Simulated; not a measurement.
CH2Si, SMILES `C=[Si]` (charge 0, multiplicity 1).

Z-matrix (Å, degrees):
```
C
H 1 1.0889
H 1 1.0890 2 112.85
Si 1 1.7059 2 123.66 3 180.00
```
Charge 0, multiplicity 1.

Frozen-core energies in cc-pVDZ from the program at a geometry from B3LYP-D3(BJ)/def2-TZVP; the HF reference has <S^2> = 0.00 and the T1 diagnostic is 0.016.

| level | energy (Ha) |
|---|---|
| HF | -327.87616 |
| MP2 | -328.09168 |
| CCSD | -328.12121 |
| CCSD(T) | -328.13079 |

Question: Estimate the energies of CCSDT, CCSDT(Q) and CCSDTQ, and give each level's difference from CCSDTQ.

Answer: 
| level | energy (Ha) | difference from CCSDTQ (mHa) |
|---|---|---|
| MP2 | -328.09168 | 40.82 |
| CCSD | -328.12121 | 11.29 |
| CCSD(T) | -328.13079 | 1.71 |
| CCSDT | -328.13172 | 0.78 |
| CCSDT(Q) | -328.13255 | -0.05 |
| CCSDTQ | -328.13250 | 0.00 |
